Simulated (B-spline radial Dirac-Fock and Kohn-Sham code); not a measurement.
Elastic scattering of 126 keV electrons by the free curium atom

These are calculated numbers from a radial atomic solver; the model is relativistic (Dirac) partial waves in the static field of the Dirac-Fock atom with Furness-McCarthy exchange, without polarisation or absorption potentials.

```
θ (°)  dσ/dΩ (Å²/sr)  Sherman function
    0            417             0.000
   10         0.0747             0.000
   20        0.00673             0.007
   30        0.00159             0.033
   40       0.000592             0.059
   50       0.000296             0.051
   60       0.000179            -0.004
   70       0.000122            -0.097
   80       8.99e-05            -0.211
   90       6.96e-05            -0.328
  100       5.60e-05            -0.432
  110       4.66e-05            -0.510
  120       3.99e-05            -0.553
  130       3.51e-05            -0.554
  140       3.17e-05            -0.510
  150       2.93e-05            -0.424
  160       2.78e-05            -0.304
  170       2.69e-05            -0.158
  180       2.67e-05             0.000
```

Question: What integrated cross sections go with this distribution?

Answer: The total elastic cross section is 0.275 Å², the first transport cross section 0.00145 Å² and the second, weighted with (3/2) sin²θ, 0.00309 Å². The mean deflection is ⟨1 − cos θ⟩ = 0.00527, and 0.097 % of the collisions scatter beyond 90°.

Phase shifts modulo π (rad) for κ = −1 to −5: -1.500, 0.311, -0.318, -0.720, -1.009.
